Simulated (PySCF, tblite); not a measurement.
Isomers of C6H5F2 (doublet state), one GFN2-xTB conformer each. Single-point energies are computed at B3LYP/pcH-1 (PySCF, gas phase, no added dispersion term), electronic only. GFN2-xTB treats the open shell by occupation alone, and not every SCF solution was tested for stability.

| SMILES | GFN2-xTB relative energy (kJ/mol) |
| --- | --- |
| C=[C]/C=C\C=C(F)F | 183.4 |
| F[C]1C=CC=C(F)C1 | 0.0 |
| FC1=CC(F)=CC[CH]1 | 6.5 |
| C=CC=[C]C=C(F)F | 226.3 |

Conformers: `[CH2:1]=[C:2]/[CH:3]=[CH:4]\[CH:5]=[C:6]([F:7])[F:8]` (doublet state) with C3–C4–C5–C6 180°; `[CH2:1]=[CH:2][CH:3]=[C:4][CH:5]=[C:6]([F:7])[F:8]` (doublet state) with C1–C2–C3–C4 180°.

Problem. What does B3LYP/pcH-1 give for the same structures?

Solution. 
```csv
SMILES,B3LYP/pcH-1 E (Eh),B3LYP/pcH-1 (kJ/mol),GFN2-xTB (kJ/mol),point group
F[C]1C=CC=C(F)C1,-431.29640,0.0,0.0,C2v
FC1=CC(F)=CC[CH]1,-431.29256,10.1,6.5,C2v
C=[C]/C=C\C=C(F)F,-431.24354,138.8,183.4,Cs
C=CC=[C]C=C(F)F,-431.22824,178.9,226.3,C1
```

Both levels put the same isomer lowest; measured from each level's own lowest isomer, the values differ by up to 47.4 kJ/mol (C=CC=[C]C=C(F)F: 226.3 against 178.9). As drawn, the highest has two fluorines on one carbon, which the lowest lacks. Neighbours under 21 kJ/mol apart (F[C]1C=CC=C(F)C1 and FC1=CC(F)=CC[CH]1) can change places with a better method, another conformer or zero-point energy.

Problem. What happens when harmonic zero-point energies from GFN2-xTB frequencies are added?

Solution. 
```
           SMILES  ZPE (kJ/mol)  electronic (kJ/mol)  with ZPE (kJ/mol)
 F[C]1C=CC=C(F)C1         237.5                  0.0                0.0
FC1=CC(F)=CC[CH]1         236.3                 10.1                8.9
C=[C]/C=C\C=C(F)F         226.6                138.8              127.9
  C=CC=[C]C=C(F)F         226.8                178.9              168.3
```

The zero-point energies span 10.9 kJ/mol. The order is unchanged.

Wall time of the runs with 13 atoms in the input: PySCF (4 runs), 41 to 55 s each. They ran on one thread of Arm Neoverse V1 or Arm Neoverse V2. The hosts were shared, so the times are rough.
